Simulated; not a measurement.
The gold ion Au3+, configuration [Xe] 4f14 5d8 (the NIST ground configuration). All-electron calculation, Dirac Kohn-Sham, exchange-only PBE, spin-unpolarised, spherical densities, point nucleus; open shells fill j = l - 1/2 first. Program: a radial shooting solver on a logarithmic mesh with Libxc functionals.

Unscreened Slater integrals over Kohn-Sham orbitals (eV). Large and small components are both included. Empty in this configuration: 6s1/2.

| integral | value |
|---|---|
| F0(5d5/2,5d5/2) | 16.780 |
| F2(5d5/2,5d5/2) | 8.7417 |
| F4(5d5/2,5d5/2) | 5.8029 |
| F0(5d5/2,5d3/2) | 17.046 |
| F2(5d5/2,5d3/2) | 8.8755 |
| G2(5d5/2,5d3/2) | 8.8634 |
| G4(5d5/2,5d3/2) | 5.8870 |
| F0(5d5/2,5p3/2) | 18.959 |
| F2(5d5/2,5p3/2) | 9.4815 |
| G1(5d5/2,5p3/2) | 11.522 |
| G3(5d5/2,5p3/2) | 7.1393 |
| F0(5d5/2,5p1/2) | 19.483 |
| G3(5d5/2,5p1/2) | 6.5352 |
| F0(5d5/2,6s1/2) | 12.313 |
| G2(5d5/2,6s1/2) | 3.0466 |
| F0(5d3/2,5d3/2) | 17.328 |
| F2(5d3/2,5d3/2) | 9.0317 |
| F0(5d3/2,5p3/2) | 19.364 |
| F2(5d3/2,5p3/2) | 9.8146 |
| G1(5d3/2,5p3/2) | 12.115 |
| G3(5d3/2,5p3/2) | 7.5083 |
| F0(5d3/2,5p1/2) | 19.932 |
| G1(5d3/2,5p1/2) | 11.236 |
| F0(5d3/2,6s1/2) | 12.397 |
| G2(5d3/2,6s1/2) | 2.8210 |
| F0(5p3/2,5p3/2) | 22.428 |
| F2(5p3/2,5p3/2) | 12.091 |
| F0(5p3/2,5p1/2) | 23.390 |
| G2(5p3/2,5p1/2) | 12.271 |
| F0(5p3/2,6s1/2) | 12.950 |
| G1(5p3/2,6s1/2) | 1.1540 |
| F0(5p1/2,5p1/2) | 24.538 |
| F0(5p1/2,6s1/2) | 13.096 |
| G1(5p1/2,6s1/2) | 0.90500 |
| F0(6s1/2,6s1/2) | 10.589 |

The calculation behind this took 0.27 s (wall time) on one thread (processor not recorded).
